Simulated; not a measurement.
Values are calculated unless marked as measured or tabulated.
Species: Rn V. Configuration: [Xe] 4f14 5d9 6s2 6p3 (not the ground configuration). Code: a radial shooting solver on a logarithmic mesh with Libxc functionals. Model: scalar-relativistic Kohn-Sham, BP86, spin-polarised, spherical densities, finite nucleus; open shells are filled with parallel spins first (spin-orbit coupling, left out, can overturn this in heavy ions); Fermi nuclear charge, rms radius 5.6915 fm.

Normalised radial functions P(r) = r R(r), r in bohr:

r	6p down
0.0009189	0.0014
0.001245	0.0022
0.001688	0.0037
0.002287	0.0060
0.0031	0.0097
0.004201	0.0157
0.005694	0.0250
0.007717	0.0390
0.01046	0.0591
0.01417	0.0858
0.01921	0.1163
0.02603	0.1422
0.03528	0.1460
0.04782	0.1038
0.06481	0.0014
0.08854	-0.1366
0.12	-0.2064
0.1626	-0.1018
0.2204	0.1489
0.2987	0.2940
0.4048	0.0909
0.5486	-0.3104
0.7435	-0.4292
1.008	-0.0230
1.366	0.5727
1.851	0.8372
2.508	0.6390
3.4	0.2795
4.607	0.0648
6.244	0.0067
8.463	0.0002

6p down (empty): eigenvalue -45.161 eV, 4 radial nodes at r = 0.0650, 0.186, 0.434, 1.02 bohr, <r> = 2.04 bohr, 90 % of the charge inside 2.91 bohr.

The run behind this took 0.32 s of wall time on one thread (processor not recorded).
